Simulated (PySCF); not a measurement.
**Dipole moment and polarisability of `C=CC[SiH2]F`**

Species: C3H7FSi.
Geometry (GFN2-xTB, Å), atoms numbered from 1 in this order:
```
atom  x, y, z in Å
C1     2.0046    0.0176   -0.5559
C2     1.0679   -0.0207    0.3742
C3    -0.2478   -0.7021    0.2246
Si4   -1.6823    0.5380    0.0607
F5    -3.0322   -0.3366   -0.0729
H6     1.8768   -0.4746   -1.5064
H7     2.9370    0.5348   -0.4088
H8     1.2232    0.4822    1.3201
H9    -0.4279   -1.3371    1.0960
H10   -0.2282   -1.3523   -0.6524
H11   -1.6104    1.3142   -1.1673
H12   -1.8795    1.3361    1.2619
```

Level: CAM-B3LYP/def2-SVPD (PySCF), static field, nuclei fixed, core orbitals frozen in the response. The polarisability tensor in these axes (au):

```
x   74.68 -1.34 -7.11
y   -1.34 54.07  0.56
z   -7.11  0.56 58.44
```

Problem. What are the eigenvalues, a third of the trace, and Δα (Δα² = ½Σ(αi − αj)² over the three pairs)?

Solution. Principal values 53.98, 55.76 and 77.44 au; mean 62.40 au = 9.25 Å³ = 10.29 × 10⁻⁴⁰ C²·m²/J; Δα = 22.62 au (36 % of the mean).

Problem. What is the dipole moment, and where does it point?

Solution. (1.56, 0.44, 0.30) D, 1.65 D in size, pointing from the negative to the positive side. Measured along this direction, the outermost atoms are F5 at the negative end and H7 at the positive end.

Problem. Refractivity n − 1 of an ideal gas of it at 500 K and 1 atm, from the electronic α?

Solution. N = p/kT = 1.4678 × 10¹⁹ cm⁻³, so n − 1 = 2π × N × 9.25 × 10⁻²⁴ cm³ = 853 × 10⁻⁶ at long wavelengths.

Problem. Give the principal axes and the span of the nuclei along them.

Solution. Largest value along (0.93, -0.06, -0.35), where the nuclei span 5.64 Å; middle along (0.35, 0.03, 0.94), 3.31 Å; least along (0.05, 1.00, -0.05), 2.69 Å. The response follows the extents in order.

Problem. Traceless (Buckingham) quadrupole moment about the centre of nuclear charge: eigenvalues?

Solution. -6.23, 1.54, 4.69 D·Å. The values depend on the origin, since the dipole doesn't vanish. The electronic extent ⟨r²⟩ about the same centre is 733 bohr², a root-mean-square distance of 2.07 Å for the 48 electrons.

Problem. Find the Langevin capture rate constant for NH4+ (18.034 u) meeting this molecule (90.030 u), k = 2.342 × 10⁻⁹ cm³/s × √(α in Å³ / reduced mass in u).

Solution. The reduced mass is 15.02 u, so k = 1.84 × 10⁻⁹ cm³/s. The formula leaves out the permanent dipole, which adds to the capture rate.

Isolated species at its GFN2-xTB geometry (one conformer only).

Time and hardware: a run of the TDDFT CAM-B3LYP/def2-SVPD calculation behind this (12 atoms in its input) needed 36 s of wall time on one thread of Arm Neoverse N1, with a peak memory of 0.72 GiB. The host was shared with other jobs, which can slow a run.
